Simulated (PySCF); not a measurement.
# Computed properties of Ga(Cl)3(OH2) (Cl₃GaH₂O), SMILES O.[Cl][Ga]([Cl])[Cl] (of its parts, which are bonded in the computed structure), neutral, multiplicity 1

Ga(Cl)3(OH2) (Cl3GaH2O), SMILES O.[Cl][Ga]([Cl])[Cl] (of its parts, which are bonded in the computed structure), neutral, multiplicity 1. The structure is a stationary point at B3LYP-D3(BJ)/def2-SVP. The structure was generated by enumeration; whether it is a known compound was not checked. The values are those of a single conformer. All values are computed for the isolated molecule unless a solvent is named; none is compared with measurement here.

**Structure.** The optimised structure has Cs symmetry. All 15 harmonic modes at B3LYP-D3(BJ)/def2-SVP (PySCF) are real, so it is a minimum.

**Vibrations.** The strongest infrared lines (harmonic, unscaled, degenerate partners summed) lie at 555 cm⁻¹ (352 km/mol, H 78 %, O 16 %), 3807 cm⁻¹ (156 km/mol, H 93 %), 1590 cm⁻¹ (86 km/mol, H 93 %). The softest mode is at 108 cm⁻¹ and the zero-point energy is 18.2 kcal/mol.

**Electronic structure.** ωB97X/def2-TZVP (PySCF) places the frontier levels at -11.36 and 0.87 eV, a gap of 12.23 eV, and gives a dipole moment of 4.50 D and a mean polarisability of 66.2 bohr³. PBE/def2-TZVP (PySCF) at the same geometry gives -7.46 and -2.17 eV, so its gap is 6.94 eV narrower. An orbital gap is neither the optical nor the fundamental gap.

**Excitations.** TDDFT-CAM-B3LYP/def2-SVPD (PySCF) has S1 at 6.43 eV (193 nm, f = 0.001, dark); the most intense of the 10 singlets computed lies at 7.19 eV (f = 0.10). T1 (TDA) is at 6.07 eV. TDDFT-PBE/def2-SVPD (PySCF) puts S1 at 5.27 eV. No vertical singlet excitation falls in the visible range (under 3.1 eV).

**NMR.** GIAO shifts at PBE0/pcSseg-1 (PySCF) (non-relativistic, atoms alike by connectivity averaged): ¹H at 3.6 ppm against TMS. Without spin–orbit terms, shifts of atoms bonded to Cl or Br come out too high.
